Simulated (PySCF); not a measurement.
ClCu, singlet, at a GFN2-xTB geometry (such geometries of metal compounds can be far from the true shape).

The PySCF input:
```python
from pyscf import gto, scf, dft

mol = gto.M(
    atom='''
Cu   -0.00000000   -0.00000000   -0.75781346
Cl    0.00000000    0.00000000    1.29274060
''',
    basis='def2-tzvp',
    verbose=4,
)

mf = dft.RKS(mol)
mf.xc = 'pbe'
mf.kernel()
```

What does this run give for the Mulliken (on the basis functions themselves) charges in atom order, number of basis functions, total energy, dipole moment, HOMO energy?


The Mulliken (on the basis functions themselves) charges in atom order is Cu1 0.40, Cl2 -0.40 and the number of basis functions is 82. The total energy comes out as -2100.338246 Ha and the dipole moment is 4.43 D. The HOMO energy is -5.94 eV.
